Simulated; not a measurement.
Results of a calculation; reference values are marked as such.
All-electron atom: Sc II in [Ar] 3d1 4s1 (the NIST ground configuration). Code: a radial shooting solver on a logarithmic mesh with Libxc functionals. Model: non-relativistic Kohn-Sham, OLYP, spin-polarised, spherical densities, point nucleus; open shells are filled with parallel spins first.

Normalised radial functions P(r) = r R(r), r in bohr:

r,3s down,3d down
0.003147,0.0586,0.0000
0.004164,0.0758,0.0000
0.005466,0.0968,0.0000
0.007175,0.1224,0.0000
0.009493,0.1539,0.0000
0.01246,0.1891,0.0001
0.01636,0.2272,0.0002
0.02164,0.2657,0.0004
0.0284,0.2956,0.0009
0.03728,0.3078,0.0019
0.04894,0.2880,0.0040
0.06475,0.2173,0.0083
0.08499,0.0868,0.0166
0.1116,-0.1027,0.0320
0.1476,-0.3281,0.0606
0.1937,-0.5065,0.1074
0.2543,-0.5468,0.1795
0.3365,-0.3547,0.2844
0.4417,0.0623,0.4115
0.5797,0.5784,0.5483
0.767,0.9827,0.6725
1.007,1.0612,0.7363
1.322,0.8299,0.7183
1.749,0.4614,0.6186
2.295,0.1864,0.4881
3.013,0.0518,0.3476
3.986,0.0081,0.1969
5.232,0.0007,0.0863
6.867,0.0000,0.0273
9.086,0.0000,0.0054
11.93,0.0000,0.0006

3s down: eigenvalue -61.025 eV, 2 radial nodes at r = 0.0971, 0.427 bohr, <r> = 1.08 bohr, 90 % of the charge inside 1.61 bohr. 3d down (empty): eigenvalue -9.538 eV, 0 radial nodes, <r> = 1.71 bohr, 90 % of the charge inside 3.02 bohr.

The run behind this took 0.17 s on one thread of Intel Xeon Platinum 8375C. The host was shared with other jobs.
